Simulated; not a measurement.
A set of 12 reactions (hydrogenolysis), with CCSD(T)/CBS values in kJ/mol:

```
                                                    reaction      ΔE
                             `C=C(F)CF` + H₂ → `C=CCF` + H–F   -94.1
          `C[SiH2][GaH][Cl]` + H₂ → `[Cl][GaH2]` + `C[SiH3]`     1.0
        `N#C[Si](F)(C#N)C#N` + H₂ → `N#C[SiH](C#N)C#N` + H–F   103.5
                `C[BH][Zn][OH]` + H₂ → `[BH2][Zn][OH]` + CH₄   -19.4
`N[Si](N)([SiH3])[SiH3]` + H₂ → `N[SiH]([SiH3])[SiH3]` + NH₃    33.3
                              `BrC(Br)I` + H₂ → `BrCI` + HBr   -96.6
                   `C=C=C[SiH2]C` + H₂ → `C=C=C` + `C[SiH3]`    -2.6
                                 `CCBNC` + H₂ → `BNC` + `CC`   -23.7
         `CC(=O)CC(=O)CC(C)C` + H₂ → `CC(=O)CC(C)=O` + `CCC`   -52.4
                `[BH2][GaH][CH3]` + H₂ → `[CH3][GaH2]` + BH₃   -25.0
                           `C=C=C(O)F` + H₂ → `C=C=CO` + H–F  -101.9
                       `C=CC(O)(F)F` + H₂ → `C=CC(F)F` + H₂O   -40.0
```

Computed with an electronic-structure code on PBE0-D4/def2-TZVP structures; ΔE is electronic, products minus reactants. CBS: MP2 limit from def2 TZ/QZ plus the TZ coupled-cluster correction, frozen cores. This one scheme is used for every species. DFT in def2-TZVPP. B3LYP here is the variant with VWN-RPA as its local correlation; programs differ in this. def2 core potentials past Kr. For Br, Ga, I outer-core shells are correlated without core-valence functions, which leaves a few kJ/mol of doubt a bond. Scalar relativity is left out up to krypton. One conformer a species, not always the lowest.

Give the mean, mean absolute and largest difference (level minus CCSD(T)/CBS, kJ/mol) for: PBE-D4, PBE0-D4, ωB97X-V, ωB97M-V, B2PLYP, PBE0, B3LYP, HF/def2-TZVPP, MP2/def2-TZVPP, CCSD/def2-TZVPP, CCSD(T)/def2-TZVPP, HF/def2-QZVPP, MP2/def2-QZVPP, MP2/CBS(def2). (Best estimate.)

The calculation gave: 
```json
{"level": "PBE-D4", "mean": "7.0", "mean absolute": "8.2", "largest": "19.8"}
{"level": "PBE0-D4", "mean": "1.5", "mean absolute": "5.1", "largest": "12.7"}
{"level": "ωB97X-V", "mean": "0.7", "mean absolute": "7.0", "largest": "17.0"}
{"level": "ωB97M-V", "mean": "1.6", "mean absolute": "5.8", "largest": "14.5"}
{"level": "B2PLYP", "mean": "-3.4", "mean absolute": "7.4", "largest": "-15.0"}
{"level": "PBE0", "mean": "-3.2", "mean absolute": "7.6", "largest": "-17.9"}
{"level": "B3LYP", "mean": "-6.6", "mean absolute": "11.1", "largest": "-26.9"}
{"level": "HF/def2-TZVPP", "mean": "-20.6", "mean absolute": "21.6", "largest": "-41.8"}
{"level": "MP2/def2-TZVPP", "mean": "2.5", "mean absolute": "3.8", "largest": "7.4"}
{"level": "CCSD/def2-TZVPP", "mean": "-5.6", "mean absolute": "6.2", "largest": "-13.8"}
{"level": "CCSD(T)/def2-TZVPP", "mean": "-0.9", "mean absolute": "3.3", "largest": "-5.5"}
{"level": "HF/def2-QZVPP", "mean": "-20.7", "mean absolute": "21.7", "largest": "-41.9"}
{"level": "MP2/def2-QZVPP", "mean": "2.9", "mean absolute": "4.4", "largest": "10.5"}
{"level": "MP2/CBS(def2)", "mean": "3.4", "mean absolute": "5.1", "largest": "12.9"}
```

The largest T1 diagnostic in the set is 0.017, for `[BH2][Zn][OH]` (customary mark 0.02).

CCSD(T)/CBS is a level of theory with its own doubt, and the functionals carry their triple-zeta basis error, so these figures describe this set and don't rank the functionals.

Wall-clock times of runs on species here (2 to 24 atoms): PBE-D4/def2-TZVPP single point (34 runs), 0.1 to 8 s each on 2 to 8 threads, plus one NVIDIA H100 GPU for 2 of the runs; B97M-V/def2-TZVPP single point (30 runs), 0.15 to 14 s each on 2 to 8 threads, plus one NVIDIA H100 GPU for one of the runs; CCSD(T)/def2-QZVPP single point (12 runs), 0.15 s to 4.8 min each on 2 to 4 threads, plus one NVIDIA H100 GPU for 2 of the runs; wB97M-V/def2-TZVPP single point (34 runs), 0.15 to 21 s each on 2 to 8 threads, plus one NVIDIA H100 GPU for 2 of the runs; MP2/def2-QZVPP single point (19 runs), 4.6 to 47 s each on 2 to 8 threads, plus one NVIDIA H100 GPU for 2 of the runs; PBE0-D4/def2-TZVP vibrational analysis (29 runs), 0.15 s to 4.2 min each on 2 to 8 threads. They ran on various AMD EPYC, Arm Neoverse and Intel Xeon processors (where recorded). Some hosts and some GPUs were shared, and the program was a development build.
